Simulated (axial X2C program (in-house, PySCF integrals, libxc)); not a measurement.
Worked dissociation energy of RgH⁺: CCSD(T), scalar-relativistic

Calculated with an in-house relativistic program for diatomic molecules. Spin-free means the one-electron spin-free X2C Hamiltonian. Basis: Rg dyall-cv3z [14s16p12d8f4g], H dyall-v3z [6s2p1d] (cores contracted in-house); Gaussian nuclei, density fitting, unrestricted open shells. Masses: Rg 282 u (mass number), H 1.008 u.

Molecular state: M_S = 1/2, Λ = 2 (beyond evenly filled blocks: δ+α, δ+β, δ-α).

Correlated methods: 11 electrons correlated (number of frozen shells: Rg 6 s, 5 p, 3 d, 2 f; H none), 247 virtual spin orbitals or spinors in MP2, 90 natural virtuals in coupled cluster.

- E(Rg+) (2M_S = 2, M_L = 2): -45876.884998 hartree
- E(H) (2M_S = 1, M_L = 0): -0.500004 hartree
- E(RgH⁺) at Re: -45877.537763 hartree
- ωe: 2571.1 cm⁻¹
- ωexe: 45.2 cm⁻¹

Problem. Work out De and D0.

Solution. De = -45876.884998 + (-0.500004) − (-45877.537763) = 0.15276 hartree = 4.157 eV. The zero-point energy is ωe/2 − ωexe/4 = 1274 cm⁻¹ = 0.158 eV, so D0 = 3.999 eV.

Occupations by symmetry block were frozen at the best pattern of an incomplete PBE0 search. Dissociation energies refer to the lowest single-determinant-based atoms at the same level and basis. CCSD and (T) use frozen natural virtuals with an MP2 correction for the truncation; (T) itself is uncorrected, so its De runs slightly low. Spin–orbit coupling changes these values markedly for this molecule (Re by over 0.02 Å or De by over 0.25 eV), so the spin-free numbers are a model.

Each atomic determinant is the lowest at this level and need not be a pure term. Totals compare only within one Hamiltonian and basis.

The run behind this (2 atoms in its input) took 56 s of wall time on one thread of Arm Neoverse N1. The host was shared with other jobs.
